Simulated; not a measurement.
`NC[SiH]([SiH3])S` + `BN` → `BN[SiH]([SiH3])S` + CH₃NH₂  (ligand exchange at the Si–C bond)

Computed with an electronic-structure code on PBE0-D4/def2-TZVP structures; ΔE is electronic, products minus reactants. CBS: MP2 limit from def2 TZ/QZ plus the TZ coupled-cluster correction, frozen cores. This one scheme is used for every species. Functionals use def2-TZVPP. Each species was taken in one conformer, which may not be the lowest.

CCSD(T)/CBS gives -0.57 eV.

Q: Another level gave -0.53 eV. Which?
A. HF/def2-TZVPP
B. CCSD/def2-TZVPP
C. r2SCAN/def2-TZVPP
D. PBE/def2-TZVPP

A: C. r2SCAN -0.53, PBE -0.45, CCSD/def2-TZVPP -0.58, HF/def2-TZVPP -0.67 eV.

Largest T1 diagnostic among the species: 0.013.

From PBE to PBE0 (25 % exact exchange), in def2-TZVPP and without D4, ΔE moves by −0.04 eV. In def2-TZVPP, CCSD(T) changes the Hartree–Fock value by +0.11 eV (the triples alone add +0.01 eV) and MP2 changes it by +0.10 eV.

CCSD(T)/CBS has its own doubt, a few kJ/mol and more with outer-core shells, so smaller differences from it don't rank the levels.

Wall times of runs on species here: PBE0-D4/def2-TZVP relaxation (4 runs), 3.3 to 55 s each. They ran on 2 to 4 threads of AMD EPYC 7R13 or Arm Neoverse V2 (where recorded), plus one NVIDIA H100 GPU for one of the runs. Some shared hosts and GPUs; development build.
